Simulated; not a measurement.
Q: These are the eigenvalues of the occupied orbitals of an atom or ion with whole-number occupations (eV). Calculated with a radial shooting solver on a logarithmic mesh with Libxc functionals: scalar-relativistic Kohn-Sham, PBE, spin-polarised, spherical densities, finite nucleus; Fermi nuclear charge, rms radius of each element as measured or else 0.836 A^(1/3) + 0.57 fm.

| orbital | eigenvalue |
|---|---|
| 1s up | -95858.88 |
| 1s down | -95858.84 |
| 2s up | -17381.42 |
| 2s down | -17381.40 |
| 2p up | -14789.65 |
| 2p down | -14789.63 |
| 3s up | -4242.342 |
| 3s down | -4242.317 |
| 3p up | -3506.614 |
| 3p down | -3506.589 |
| 3d up | -2788.814 |
| 3d down | -2788.791 |
| 4s up | -1000.464 |
| 4s down | -1000.425 |
| 4p up | -759.3977 |
| 4p down | -759.3541 |
| 4d up | -490.4603 |
| 4d down | -490.4099 |
| 4f up | -196.2556 |
| 4f down | -196.2012 |
| 5s up | -188.0738 |
| 5s down | -187.9796 |
| 5p up | -118.5646 |
| 5p down | -118.4420 |
| 5d up | -41.3193 |
| 5d down | -41.0224 |
| 6s up | -20.6570 |
| 6p up | -7.5522 |
| 6p down | -7.0231 |

Which element is it, and in what charge state? The configuration may be excited. Open shells, if any, are filled with parallel spins first.

A: Z = 85, astatine, charge 0: At in [Xe] 4f14 5d10 6s1 6p6. The list shows which subshells hold electrons but not how many an open one holds; the 1s level, -3522.7 hartree, gives Z - s = 83.9 by -(Z - s)^2/2, which with screening and relativity narrows Z to a few neighbours, and the depths of the outer levels then fix element, charge and occupations together.

The calculation behind this needed 0.33 s (wall time) on one thread (processor not recorded).
